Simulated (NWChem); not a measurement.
System: InH$_{3}$SCl$_{2}$; SMILES of its parts S.[Cl][InH][Cl]

Here is an NWChem input.

```
start job
memory heap 200 mb stack 900 mb global 1100 mb
geometry units angstroms
  In     0.485076    -0.134382    -0.223459
  H      1.527572    -1.336601    -0.796769
  Cl     0.841368     0.978359     1.758296
  Cl    -0.848864     1.084118    -1.663874
  S     -1.639208    -1.696569     0.684637
  H     -1.979986    -0.675837     1.470514
  H     -2.393473    -1.252694    -0.319901
end
basis spherical
  * library def2-svp
end
ecp
  In library def2-ecp
end
dft
  xc pbe0
  iterations 150
end
driver
  maxiter 120
end
task dft optimize
dft
  grid fine
  convergence energy 1d-8 density 1d-7
end
task dft freq numerical
```

def2 effective core potentials on In; no spin-orbit coupling.

The level has its own optimisation; frequencies are unscaled.

### Question
What results follow from this input? (PBE0/def2-SVP with def2 effective core potentials on In.) Quantities: r H–In (Å); r Cl–In (Å); r In–S (Å); r H–S (Å); highest harmonic frequency (cm⁻¹); lowest (cm⁻¹); zero-point energy (kcal/mol).

### Answer
```yaml
r H–In (Å): 1.705
r Cl–In (Å): 2.374
r In–S (Å): 2.801
r H–S (Å): 1.355
highest harmonic frequency (cm⁻¹): 2703
lowest (cm⁻¹): 66
zero-point energy (kcal/mol): 16.4
```
